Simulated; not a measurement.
Species: C5H5I, net charge 0, singlet state. SMILES: IC1=CC=CC1
Coordinates optimised at B3LYP-D3(BJ)/def2-TZVP:
```xyz
11

I      1.3205     0.1347     0.0800
C     -0.7513    -0.0123    -0.0640
C     -1.6083     0.9583    -0.4204
C     -2.9665     0.4098    -0.3848
C     -2.9260    -0.8799    -0.0100
C     -1.4988    -1.2801     0.2336
H     -1.3539     1.9721    -0.6893
H     -3.8535     0.9773    -0.6279
H     -3.7653    -1.5484     0.1069
H     -1.1788    -2.1002    -0.4174
H     -1.3298    -1.6169     1.2616
```
Charge 0, spin multiplicity 1.

Wanted: atomisation energy (electronic, to ground-state atoms), in kcal/mol. Cores are frozen in the correlated levels unless marked. UHF or UKS for open shells. Spin-orbit coupling is left out. The frozen core is the preceding noble-gas configuration, with the filled d and f shells of earlier blocks. In def2 rows, elements after Kr have scalar-relativistic effective core potentials. STO-3G rows are all-electron and non-relativistic. The coupled-cluster limit lacks core correlation, which all-electron functionals hold. CBS marks a two-point X^-3 extrapolation of the correlation energy; Hartree-Fock from the larger set.

```
level            program  atomisation energy (kcal/mol)
---------------  -------  -----------------------------
PBE0/def2-QZVPP  unnamed                         1150.6
```

### Question
Predict the CCSD(T)/CBS(def2-TZVPPD,def2-QZVPPD) result.

### Answer
1132.6 kcal/mol
